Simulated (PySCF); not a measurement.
A geometry optimisation on Hf(C5H4COOH)Cl3 (`O=C(O)[c-]12->[Hf+]345([Cl])([Cl])([Cl])<-[cH]([cH]->3[cH]->41)[cH]->52`).

Method: PBE0-D3(BJ)/def2-SVP geometry optimisation, gas phase, def2 core potentials past Kr (PySCF 2.14.0). Start geometry: GFN2-xTB. The input is one job of a driver script: a line of settings, then coordinates in Å.

Command:
```bash
OMP_NUM_THREADS=1 python probes_run.py task.json out
```

Input:
```
{"job": {"xc": "PBE0", "basis": "def2-SVP", "d3": "d3bj", "grid": 1, "maxiter": 40, "shake": 0.03, "kind": "geom"}, "charge": 0, "multiplicity": 1}
Hf     0.035940     0.225450    -1.281750
C      0.102780    -0.484360     0.941000
C      0.777560    -1.744890     0.711290
O      0.877870    -2.770260     1.311010
O      1.631560    -1.578750    -0.404280
C     -1.293710    -0.285540     0.790760
C     -1.505480     1.070320     0.679660
C     -0.257230     1.785850     0.722780
C      0.728390     0.837220     0.931650
H      2.132190    -2.381240    -0.539350
H     -2.041490    -1.099440     0.895240
H     -2.493630     1.537570     0.673300
H     -0.274960     2.872140     0.781630
H      1.723100     1.041790     1.112100
Cl     1.872970     0.782970    -2.408520
Cl    -1.319900     1.749520    -2.521160
Cl    -0.724490    -1.558940    -2.335100
```

Question: Estimate the output.

Answer: 
```
step   0  E = -1809.38770290  max force = 0.065496
step   1  E = -1809.42082998  max force = 0.029723
step   2  E = -1809.42667997  max force = 0.017682
step   3  E = -1809.43061901  max force = 0.008848
step   4  E = -1809.43137605  max force = 0.006742
step   5  E = -1809.43233691  max force = 0.006005
step   6  E = -1809.43297012  max force = 0.009991
step   7  E = -1809.43466147  max force = 0.011130
step   8  E = -1809.43625578  max force = 0.004580
step   9  E = -1809.43759193  max force = 0.006957
... (12 lines left out)
step  22  E = -1809.44319220  max force = 0.002087
step  23  E = -1809.44329216  max force = 0.003175
step  24  E = -1809.44333096  max force = 0.002058
step  25  E = -1809.44334988  max force = 0.001033
step  26  E = -1809.44336704  max force = 0.001269
step  27  E = -1809.44337323  max force = 0.001567
step  28  E = -1809.44338966  max force = 0.001064
step  29  E = -1809.44339988  max force = 0.000842
step  30  E = -1809.44341328  max force = 0.000524
step  31  E = -1809.44341936  max force = 0.000278
optimisation converged
```

Energies in Eh; «max force» is the largest Cartesian gradient component in Eh/bohr.

Question: How much energy does the optimisation release, in eV?

Answer: E(step 0) − E(last step) = 0.055716 Eh, which is 1.516 eV.

Question: Give the first gradient maximum in eV/Å.

Answer: With 1 Eh/bohr = 51.422 eV/Å, 3.368 eV/Å.

Summary of the converged run: final energy -1809.44342 Eh after 31 steps; dipole 3.62 D.

Question: Give the final coordinates.

Answer: 0.505 Å rms from the input after alignment:
```
atom  x, y, z in Å
Hf1   -0.5492    0.0365   -1.5254
C2     0.3036   -0.2618    0.7869
C3     1.0545   -1.4981    1.0951
O4     0.5766   -2.4611    1.6309
O5     2.3294   -1.4193    0.6975
C6    -1.1079   -0.1377    0.9146
C7    -1.4599    1.1692    0.5274
C8    -0.2696    1.8618    0.1678
C9     0.8214    0.9831    0.3369
H10    2.7464   -2.2673    0.9141
H11   -1.7735   -0.9392    1.2330
H12   -2.4692    1.5762    0.4865
H13   -0.2148    2.8896   -0.1919
H14    1.8698    1.1969    0.1390
Cl15   1.3657    0.4639   -2.8221
Cl16  -2.3487    1.0851   -2.6181
Cl17  -0.9032   -2.2785   -1.7118
```

Question: How long does this job take on Intel Xeon at 2.50 GHz, one thread (shared host)? And the peak memory of the process?

Answer: About 63 min, with 1.4 GiB resident at the peak, the Python interpreter and its libraries included.
Labels such as C1 count atoms from 1, the log's own numbers from 0.
